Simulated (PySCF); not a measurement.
# Rn (radon, neutral) across methods

[Xe] 4f14 5d10 6s1 6p6 7s1, high-spin 3S determinant (an excited configuration). All numbers are calculated (PySCF 2.14, scalar relativity through the core potential, in aug-cc-pV5Z-PP with ECP60MDF).

```json
{"method": "UHF", "E (hartree)": "-286.64489", "mean ε 6p α (eV)": "-16.630", "mean ε 6p β (eV)": "-13.791", "mean ε 7s α (eV)": "-3.534", "Σ⟨r²⟩ (bohr²)": "97.55", "⟨S²⟩": "2.010"}
{"method": "LDA", "E (hartree)": "-287.5428", "mean ε 6p α (eV)": "-11.915", "mean ε 6p β (eV)": "-11.313", "mean ε 7s α (eV)": "-2.424", "Σ⟨r²⟩ (bohr²)": "92.48", "⟨S²⟩": "2.000"}
{"method": "r2SCAN", "E (hartree)": "-287.9773", "mean ε 6p α (eV)": "-12.364", "mean ε 6p β (eV)": "-11.445", "mean ε 7s α (eV)": "-2.365", "Σ⟨r²⟩ (bohr²)": "94.09", "⟨S²⟩": "2.003"}
{"method": "PBE0", "E (hartree)": "-287.8604", "mean ε 6p α (eV)": "-13.230", "mean ε 6p β (eV)": "-12.061", "mean ε 7s α (eV)": "-2.697", "Σ⟨r²⟩ (bohr²)": "93.62", "⟨S²⟩": "2.001"}
```

Q: Estimate the same row for PBE.

A: E (hartree) = -287.8935; mean ε 6p α (eV) = -11.806; mean ε 6p β (eV) = -11.102; mean ε 7s α (eV) = -2.273; Σ⟨r²⟩ (bohr²) = 93.11; ⟨S²⟩ = 2.000.

Energies and moments cover only the electrons outside the core potential. Spin-orbit coupling, which splits the p, d and f shells strongly at this Z, is absent. The outer electron is Rydberg-like, and this basis confines it to a smaller radius and binds it less than a complete one would.
